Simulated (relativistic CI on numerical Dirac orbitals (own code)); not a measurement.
## Level scheme of Ds XLII

These numbers are calculated, not measured: Dirac-Coulomb-Breit CI, separate exchange-only KLI orbitals for each configuration, model QED (radiative potential, 1s self-energy scaled to tabulated hydrogen-like ionisation energies), unscaled Slater integrals (own radial code, finite nucleus).

Configurations in the expansion (outside the closed core [Kr] 4d10 4f14): 5s2.5p6.5d, 5s2.5p6.5f, 5s2.5p5.5d2, 5s2.5p6.5g, 5s2.5p5.5d.5f, 5s2.5p6.6s, 5s.5p6.5d2, 5s2.5p5.5d.5g, 5s2.5p6.6p, 5s.5p6.5d.5f, 5s2.5p6.6d, 5s2.5p5.5d.6s, 5s.5p6.5d.5g, 5s2.5p6.6f, 5s2.5p5.5d.6p, 5s2.5p6.7s, 5s2.5p6.6g, 5s2.5p6.7p, 5s.5p6.5f.6s, 5p6.5d3, 5p5.5d4, 5p5.5d3.5f, 5p6.5d.5f2, 5p6.5f3, 5p5.5d2.5f2, 5p6.5f2.5g, 5p5.5d.5f3, 5p6.5f2.6s, 5s.5p6.5f2, 5s.5p5.5f3. Double excitations out of closed p, d and f shells are left out; levels of such configurations are missing from the list, as are those of other unlisted configurations, and high levels can miss mixing partners. These lack a partner that the ground configuration has and come out too high: 5s2.5p5.5d.5g, 5s2.5p5.5d.6s, 5s2.5p5.5d.6p, 5s2.5p6.6p, 5s2.5p6.6d.

The lowest level is 5s2.5p6.5d 2D_3/2, with 100 % of that term; Hund's rules for 5s2.5p6.5d give 2D with J = 3/2, in agreement.

| No. | Configuration | Term | J | E (eV) | % | Landé g | Lifetime (s) |
| --- | --- | --- | --- | --- | --- | --- | --- |
| 1 | 5s2.5p6.5d | 2D | 3/2 | 0.000 | 100 | 0.795 |  |
| 2 | 5s2.5p6.5d | 2D | 5/2 | 37.489 | 100 | 1.196 | 3.37e-06 |
| 3 | 5p5.5d2(3F) | 4D° | 3/2 | 157.048 | 37 | 0.962 | 1.85e-10 |
| 4 | 5p5.5d2(3F) | 4D° | 1/2 | 158.485 | 81 | 0.159 | 4.00e-11 |
| 5 | 5p5.5d2(3F) | 4F° | 5/2 | 160.352 | 33 | 1.012 | 6.06e-11 |
| 6 | 5p5.5d2(3F) | 2G° | 7/2 | 161.482 | 34 | 1.023 | 1.05e-08 |
| 7 | 5p5.5d2(1S) | 2P° | 3/2 | 168.435 | 33 | 1.328 | 2.61e-10 |
| 8 | 5p5.5d2(3F) | 4D° | 5/2 | 191.916 | 47 | 1.292 | 1.28e-09 |
| 9 | 5p5.5d2(3F) | 4G° | 9/2 | 194.673 | 69 | 1.173 | 2.88e-06 |
| 10 | 5p5.5d2(3F) | 4F° | 7/2 | 195.371 | 41 | 1.256 | 5.95e-11 |
| 11 | 5p5.5d2(3F) | 4D° | 3/2 | 197.199 | 46 | 1.098 | 3.59e-11 |
| 12 | 5p5.5d2(3P) | 4P° | 5/2 | 197.453 | 36 | 1.199 | 6.73e-11 |
| 13 | 5p5.5d2(1G) | 2H° | 11/2 | 198.451 | 72 | 1.137 | 1.05e-03 |
| 14 | 5p5.5d2(3F) | 2G° | 7/2 | 199.122 | 45 | 1.069 | 2.46e-09 |
| 15 | 5p5.5d2(3P) | 2S° | 1/2 | 200.814 | 35 | 1.628 | 3.71e-08 |
| 16 | 5p5.5d2(1G) | 2F° | 7/2 | 203.038 | 32 | 1.139 | 2.28e-10 |
| 17 | 5p5.5d2(3P) | 4D° | 5/2 | 203.429 | 45 | 1.240 | 1.52e-10 |
| 18 | 5p5.5d2(3P) | 4S° | 3/2 | 204.513 | 36 | 1.452 | 1.73e-10 |
| 19 | 5p5.5d2(1G) | 2G° | 9/2 | 205.350 | 64 | 1.100 | 4.18e-05 |
| 20 | 5p5.5d2(1G) | 2F° | 5/2 | 212.563 | 68 | 0.874 | 1.24e-12 |
| 21 | 5p5.5d2(3F) | 2D° | 3/2 | 217.355 | 45 | 0.866 | 5.09e-13 |
| 22 | 5p5.5d2(3P) | 2P° | 1/2 | 222.407 | 75 | 0.649 | 4.36e-13 |
| 23 | 5p5.5d2(3F) | 4G° | 11/2 | 231.909 | 72 | 1.218 | 1.97e-06 |
| 24 | 5p5.5d2(1D) | 2D° | 5/2 | 234.255 | 53 | 1.212 | 2.55e-09 |
| 25 | 5p5.5d2(1D) | 2F° | 7/2 | 234.339 | 44 | 1.220 | 2.71e-11 |
| 26 | 5p5.5d2(3F) | 4F° | 9/2 | 236.093 | 49 | 1.202 | 1.61e-06 |
| 27 | 5p5.5d2(1D) | 2P° | 1/2 | 239.494 | 59 | 1.119 | 3.00e-11 |
| 28 | 5p5.5d2(3F) | 2F° | 7/2 | 243.774 | 40 | 1.190 | 2.92e-11 |
| 29 | 5p5.5d2(1S) | 2P° | 3/2 | 247.665 | 57 | 1.283 | 1.51e-07 |
| 30 | 5s2.5p6.5f | 2F° | 5/2 | 251.130 | 69 | 0.913 | 2.67e-13 |

Energies count from the lowest computed level; ° marks odd parity; lifetimes are radiative, by E1, M1, E2, M2, E3 decay to levels of this space only. Percentages are summed over parent terms; the parents shown are those of the largest component, closed shells are left out there.

The mean weight of the leading LS term, summed over parents, in these 30 levels is 54 %, and that of the leading jj configuration (from the same eigenvectors) 96 %, so jj coupling describes them better and the LS labels are nominal.

At this charge energies of transitions that change n are usually good to better than 1 %, and those within a shell (Δn = 0) to a few per cent.

LS names give the leading component of a level, which can be under half, so a name can repeat, a term be missing and a line seem to break the LS rules.

Run time: the run behind this needed 14 s of wall time on one thread of Arm Neoverse V1. The host was shared with other jobs, which can slow a run.
